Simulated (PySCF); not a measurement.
C2H6Se, charge +1, doublet, at a GFN2-xTB geometry (a state made from the parent by changing its charge; the spin is typed, not shown lowest); HF/def2-SVP (PySCF).

Starting point, a job that works:

Here is a job for PySCF.
```python
from pyscf import gto, scf

mol = gto.Mole()
mol.atom = '''
    C     1.436470   -0.331923    0.772336
    Se    0.017764    0.164309   -0.425847
    C    -1.497411   -0.231766    0.688597
    H     1.393350   -1.403507    0.971916
    H     2.392745   -0.089717    0.313587
    H     1.333710    0.202497    1.716881
    H    -1.448497   -1.264247    1.034894
    H    -2.410755   -0.076873    0.118171
    H    -1.498872    0.427462    1.557735
'''
mol.basis = 'def2-svp'
mol.charge = 1
mol.spin = 1
mol.verbose = 4
mol.build()

mf = scf.UHF(mol)
mf.kernel()
```

It converges to -2478.43903 Eh.

Edit:
```diff
 mol.atom = '''
-    C     1.436470   -0.331923    0.772336
-    Se    0.017764    0.164309   -0.425847
-    C    -1.497411   -0.231766    0.688597
-    H     1.393350   -1.403507    0.971916
-    H     2.392745   -0.089717    0.313587
-    H     1.333710    0.202497    1.716881
-    H    -1.448497   -1.264247    1.034894
-    H    -2.410755   -0.076873    0.118171
-    H    -1.498872    0.427462    1.557735
+C     1.43646973   -0.33192309    0.77233591
+Se    0.01776368    0.16430934   -0.42584659
+C    -1.49741081   -0.23176581    0.68859745
+H     1.39335021   -1.40350688    0.97191605
+H     2.39274490   -0.08971693    0.31358720
+H     1.33371012    0.20249750    1.71688143
+H    -1.44849712   -1.26424698    1.03489391
+H    -1.49887155    0.42746234    1.55773464
 '''
```

Predict the outcome of the edited job.

The line of atom 8 (H) was lost. The program stops before any SCF cycle: `RuntimeError: Electron number 50 and spin 1 are not consistent`.

Edit:
```diff
 mol.atom = '''
-    C     1.436470   -0.331923    0.772336
-    Se    0.017764    0.164309   -0.425847
-    C    -1.497411   -0.231766    0.688597
-    H     1.393350   -1.403507    0.971916
-    H     2.392745   -0.089717    0.313587
-    H     1.333710    0.202497    1.716881
-    H    -1.448497   -1.264247    1.034894
-    H    -2.410755   -0.076873    0.118171
-    H    -1.498872    0.427462    1.557735
+C     1.43646973   -0.33192309    0.77233591
+Se    0.01776368    0.16430934   -0.42584659
+C    -1.49741081   -0.23176581    0.68859745
+H     1.39335021   -1.40350688    0.97191605
+H     2.39274490   -0.08971693    0.31358720
+H     1.33371012    0.20249750    1.71688143
+H    -1.44849712   -1.26424698    1.03489391
+H    -2.41075515   -0.07687321    0.11817061
+H    -1.49762992   -0.13288159    0.81896803
 '''
```

What happens when this is run?

Atom 9 was placed far too close to atom 3. The run ends without an error, but with the wrong result: -2468.51797 Eh against -2478.43903 Eh for the correct input (9.92 Eh). Signs: nuclear repulsion 206.97 Eh in place of 188.17 Eh.

Edit:
```diff
 mol.charge = 1
-mol.spin = 1
 mol.build()
```

Predict the outcome of the edited job.

spin was left out for an open shell. The program stops before any SCF cycle: `RuntimeError: Electron number 51 and spin 0 are not consistent`.

Edit:
```diff
 mol.atom = '''
-    C     1.436470   -0.331923    0.772336
-    Se    0.017764    0.164309   -0.425847
-    C    -1.497411   -0.231766    0.688597
-    H     1.393350   -1.403507    0.971916
-    H     2.392745   -0.089717    0.313587
-    H     1.333710    0.202497    1.716881
-    H    -1.448497   -1.264247    1.034894
-    H    -2.410755   -0.076873    0.118171
-    H    -1.498872    0.427462    1.557735
+C     1.43646973   -0.33192309    0.77233591
+C     1.43646973   -0.33192309    0.77233591
+Se    0.01776368    0.16430934   -0.42584659
+C    -1.49741081   -0.23176581    0.68859745
+H     1.39335021   -1.40350688    0.97191605
+H     2.39274490   -0.08971693    0.31358720
+H     1.33371012    0.20249750    1.71688143
+H    -1.44849712   -1.26424698    1.03489391
+H    -2.41075515   -0.07687321    0.11817061
+H    -1.49887155    0.42746234    1.55773464
 '''
```

What does the program do after this edit?

The line of atom 1 was pasted twice. The program stops before any SCF cycle: `RuntimeError: Ill geometry`.
